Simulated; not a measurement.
The numbers below are computed, except where a source is named.
Species: neutral einsteinium. Configuration: [Rn] 5f11.5 7s1.5 (fractional occupations, a model configuration). Level of theory: Dirac Kohn-Sham, PBEsol, spin-unpolarised, spherical densities, point nucleus; open shells are shared between the two j in proportion to 2j + 1 (a radial shooting solver on a logarithmic mesh with Libxc functionals).

Radial electron density D(r) = 4 pi r^2 rho(r):

```
   r/bohr * D(r) (the largest magnitude, 194, reaches the edge; | marks zero)
 0.001571 |                *
 0.001858 |                   *
  0.00218 |                      *
 0.002559 |                          *
 0.003003 |                              *
 0.003524 |                                 *
 0.004135 |                                     *
 0.004892 |                                        *
  0.00574 |                                           *
 0.006736 |                                            *
 0.007905 |                                            *
 0.009277 |                                            *
  0.01097 |                                          *
  0.01288 |                                        *
  0.01511 |                                       *
  0.01774 |                                       *
  0.02081 |                                         *
  0.02462 |                                             *
  0.02889 |                                                  *
   0.0339 |                                                     *
  0.03979 |                                                      *
  0.04669 |                                                   *
  0.05523 |                                               *
  0.06481 |                                            *
  0.07606 |                                              *
  0.08926 |                                                  *
   0.1047 |                                                      *
   0.1229 |                                                   *
   0.1454 |                                          *
   0.1706 |                                   *
   0.2002 |                                   *
    0.235 |                                       *
   0.2758 |                                       *
   0.3262 |                                *
   0.3828 |                      *
   0.4492 |               *
   0.5272 |             *
   0.6186 |             *
   0.7318 |           *
   0.8588 |         *
    1.008 |      *
    1.183 |    *
    1.388 |   *
    1.642 |  *
    1.927 | *
    2.261 |*
    2.653 |*
    3.114 *
    3.654 *
    4.322 *
    5.072 *
    5.952 *
    6.985 *
    8.197 *
    9.697 *
    11.38 *
    13.35 *
```

D(r) has 4 maxima, at r = 0.00760, 0.0376, 0.106, 0.259 bohr, and minima at 0.0162, 0.0664, 0.186 bohr, inside which lie 2.12, 10.80, 30.26 electrons.

Cost: the calculation behind this took 0.37 s on one thread (processor not recorded).
